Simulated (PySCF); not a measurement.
# Computed structure and properties of [Yb(mal)]2+

System: [Yb(mal)]2+ (singlet in the valence; each metal's 4f electrons, 13 of them, lie in its core potential, out of spins and levels); start: template (C2v). Method: PySCF 2.14.0, RKS PBE0, Yb lcecp-1-SVP with ECP59, O def2-SVP, C def2-SVP, H def2-SVP; non-relativistic Hamiltonian with scalar-relativistic core potentials where named; density fitting; no spin-orbit coupling.

Input of the relaxation:

```python
mol = gto.M(atom='''
Yb     0.00000     0.00000    -0.80941
O      1.40000    -0.00000     1.13689
O     -1.40000     0.00000     1.13689
C      1.24000    -0.00000     2.39689
C     -1.24000     0.00000     2.39689
C      0.00000     0.00000     3.05689
H      2.17000    -0.00000     2.99689
H     -2.17000     0.00000     2.99689
H      0.00000     0.00000     4.13689''',
    basis={'Yb': 'lcecp-1-SVP', 'O': 'def2-SVP', 'C': 'def2-SVP', 'H': 'def2-SVP'},
    ecp={'Yb': 'lcecp-1-SVP'},
    charge=2, spin=0)
mf = dft.RKS(mol, xc='PBE0')
mf.grids.atom_grid = (50, 194)  # f atoms: unpruned, at least (60, 302)
mf = mf.density_fit()  # fitting sets: Yb AutoAux, O def2-universal-JKFIT, C def2-universal-JKFIT, H def2-universal-JKFIT
mf.conv_tol = 1e-08; mf.max_cycle = 55
mf.kernel(dm0)  # dm0: converged density of the start geometry
# quasi-Newton relaxation in Cartesian coordinates to a largest gradient under 0.00045 Eh/bohr, steps kept in the point group
```

Run from Python with OMP_NUM_THREADS=2; the lines above give its settings. Where DIIS fails, smearing, a level shift and second-order steps follow.
It took 46 s on 2 threads of Arm Neoverse V1, with other jobs on the host, from the converged density of the start.

Course of the relaxation:

| step | energy above end (eV) | largest force component within the symmetry (eV/Å) |
| --- | --- | --- |
| 0 | 2.0339 | 6.118 |
| 1 | 0.9881 | 5.323 |
| 2 | 0.0974 | 2.101 |
| 3 | 0.0228 | 0.936 |
| 4 | 0.0016 | 0.137 |
| 5 | 0.0002 | 0.048 |
| 6 | 0.0000 | 0.025 |
| 7 | 0.0000 | 0.001 |

Relaxed geometry (C2v):

```xyz
9

Yb    0.0000    0.0000   -0.4510
O     1.2928    0.0000    1.0701
O    -1.2928    0.0000    1.0701
C     1.2162    0.0000    2.3728
C    -1.2162    0.0000    2.3728
C     0.0000    0.0000    3.0506
H     2.1778    0.0000    2.9084
H    -2.1778    0.0000    2.9084
H     0.0000    0.0000    4.1435
```

```
     contact      Å
Yb1–O2 (mal)  1.996
```

On the finer grid (75, 302):

```
HOMO                                                          : -17.11 eV
LUMO                                                          : -12.58 eV
Dipole about the centre of mass                               : 0.55 D
Set of Mulliken populations of Yb1 outside the core potential : s 2.15, p 6.12, d 0.88, f 0.05
D3(BJ) dispersion energy (not in the energies)                : -0.191 eV
```

```csv
atom,Mulliken (e),Löwdin (e),spin (e)
Yb1,1.81,1.52,0.00
O2,-0.42,-0.14,0.00
O3,-0.42,-0.14,0.00
C4,0.33,0.28,0.00
C5,0.33,0.28,0.00
C6,-0.14,-0.08,0.00
H7,0.17,0.09,0.00
H8,0.17,0.09,0.00
H9,0.16,0.10,0.00
```

The 4f levels lie in the core potential and are missing. Their spin isn't counted.

On the grid (50, 194), as all that follows. Harmonic modes: a minimum; lowest 167 cm⁻¹ (negative: unstable), highest 3244 cm⁻¹, zero-point energy 1.577 eV.

Taking off one mal (charge -1, singlet; the rest: singlet) in vacuum, both parts rigid, costs 27.35 eV; the small basis without counterpoise inflates it. Most of it is the attraction of opposite charges; other ways to part are cheaper, and one spin state was tried for the rest.

Rigid scan of mal along the line from its metal:

| distance to the donors' midpoint (Å) | energy (eV) |
| --- | --- |
| 1.22 | 1.754 |
| 1.32 | 0.719 |
| 1.42 | 0.165 |
| 1.52 | 0.000 |
| 1.62 | 0.137 |
| 1.72 | 0.497 |
| 1.92 | 1.633 |

One start shape was tried, so this needn't be the lowest isomer.

An lcecp potential fixes the number of 4f electrons, so in runs with it no electron can move into or out of that shell.
